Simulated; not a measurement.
A set of 12 reactions (redistribution), with CCSD(T)/CBS values in kJ/mol:

| reaction | ΔE |
| --- | --- |
| `[NH]=[V]([NH2])([NH2])[F]` + `[CH3][In]([OH])[F]` → `[NH]=[V]([NH2])([F])[F]` + `[CH3][In]([NH2])[OH]` | -14.2 |
| `C[SiH](O)[SiH](O)O` + `[Cl][Ge]([Cl])([Cl])[Cl]` → `C[Si@@H](O)[Si@H](O)Cl` + `[OH][Ge]([Cl])([Cl])[Cl]` | 24.5 |
| `O[SiH](O)[O][GeH3]` + `CO[SiH](C)O` → `C[SiH](O)O[SiH](O)O` + `C[O][GeH3]` | -9.0 |
| `CC(C)(C)[NH][Zr]([F])([F])[F]` + `C[O][Zr]([OH])([SeH])[O]C` → `[F][Zr]([F])([F])[SeH]` + `C[O][Zr]([OH])([NH]C(C)(C)C)[O]C` | 32.9 |
| `[SiH3][SnH2][SH]` + `CNB(F)S` → `CNB(F)[SiH3]` + `[SH][SnH2][SH]` | 41.5 |
| `[NH2][In]([NH2])[Br]` + `C[Si]N(C)C` → `C[N](C)[In]([NH2])[NH2]` + `C[Si]Br` | 125.2 |
| `C[NH][GeH2][CH3]` + `F[BH][AlH2]` → `C[NH][GeH3]` + `C[B](F)[AlH2]` | -21.3 |
| `CB(N)Br` + `BB(O)Br` → `NB(Br)Br` + `BB(C)O` | 37.0 |
| `C[N](C)[In]([OH])[F]` + `[Br][GaH][Br]` → `[OH][InH][F]` + `C[N](C)[Ga]([Br])[Br]` | -47.6 |
| `C=CC[SiH2]F` + `NC(F)O[SiH3]` → `NC(F)O[SiH2]F` + `C=CC[SiH3]` | -14.5 |
| `C[CH](C)[MgH]` + `O[SiH2][SiH2]CCl` → `C[CH](C)[Mg][OH]` + `[SiH3][SiH2]CCl` | -55.7 |
| `[SiH3][SiH2][SiH2][SiH2][GeH2][SiH3]` + `ClBCl` → `[SiH3][SiH2][SiH2][SiH3]` + `[SiH3][GeH2][B](Cl)Cl` | 33.8 |

Program: an electronic-structure code. Geometries: PBE0-D4/def2-TZVP. ΔE: electronic, gas phase. CCSD(T)/CBS adds triple-zeta CCSD(T) − MP2 to the extrapolated MP2 energy (def2 sets, frozen cores). This one scheme is used for every species. DFT in def2-TZVPP. B3LYP here is the variant with VWN-RPA as its local correlation; programs differ in this. def2 core potentials past Kr. For Br, Ga, Ge, In, Mg, Se, Sn, V, Zr outer-core shells are correlated without core-valence functions, which leaves a few kJ/mol of doubt a bond. Scalar relativity is left out up to krypton. Each species was taken in one conformer, which may not be the lowest.

Q: Give the mean, mean absolute and largest difference (level minus CCSD(T)/CBS, kJ/mol) for: PBE-D4, r2SCAN-D4, ωB97X-V, B2PLYP, B3LYP, HF/def2-TZVPP, MP2/def2-TZVPP, SCS-MP2/def2-TZVPP, CCSD/def2-TZVPP, CCSD(T)/def2-TZVPP, HF/def2-QZVPP, MP2/def2-QZVPP, HF/CBS(def2), CCSD/CBS(def2). (An estimate is asked.)

A: The calculation gave: 
```
             level  mean  mean absolute  largest
            PBE-D4  -0.7            2.8     -8.8
         r2SCAN-D4  -0.1            3.8     10.4
           ωB97X-V   0.3            2.7      9.7
            B2PLYP   0.3            2.4     -6.1
             B3LYP  -0.1            3.5    -10.4
     HF/def2-TZVPP   3.1            6.0     16.2
    MP2/def2-TZVPP   0.8            2.5     -5.6
SCS-MP2/def2-TZVPP   0.6            2.9     -5.9
   CCSD/def2-TZVPP   0.3            2.8     -7.9
CCSD(T)/def2-TZVPP   0.3            2.2      7.2
     HF/def2-QZVPP   2.8            5.7     15.5
    MP2/def2-QZVPP   0.5            1.6      3.8
      HF/CBS(def2)   2.8            5.6     15.5
    CCSD/CBS(def2)   0.0            0.7     -2.3
```

The largest T1 diagnostic in the set is 0.031, for `[NH]=[V]([NH2])([NH2])[F]` (customary mark 0.02).

CCSD(T)/CBS is a level of theory with its own doubt, and the functionals carry their triple-zeta basis error, so these figures describe this set and don't rank the functionals.

Wall times of runs on species here (4 to 28 atoms): PBE-D4/def2-TZVPP single point (48 runs), 1 to 15 s each on 2 to 10 threads, plus one NVIDIA H100 GPU for 12 of the runs; r2SCAN-D4/def2-TZVPP single point (48 runs), 1.9 to 18 s each on 2 to 10 threads, plus one NVIDIA H100 GPU for 12 of the runs; CCSD(T)/def2-QZVPP single point (2 runs), 5 to 10 s each on one NVIDIA H100 GPU, with 2 threads; MP2/def2-QZVPP single point (46 runs), 2.4 to 58 s each on 2 to 10 threads, plus one NVIDIA H100 GPU for 14 of the runs; PBE0-D4/def2-TZVP relaxation (48 runs), 7.5 s to 2.2 min each on 2 to 10 threads, plus one NVIDIA H100 GPU for 14 of the runs; PBE0-D4/def2-TZVP vibrational analysis (33 runs), 13 s to 5.4 min each on 2 to 4 threads, plus one NVIDIA H100 GPU for 4 of the runs. They ran on various AMD EPYC, Arm Neoverse and Intel Xeon processors (where recorded). Some hosts and some GPUs were shared with other jobs. The program was a development build.
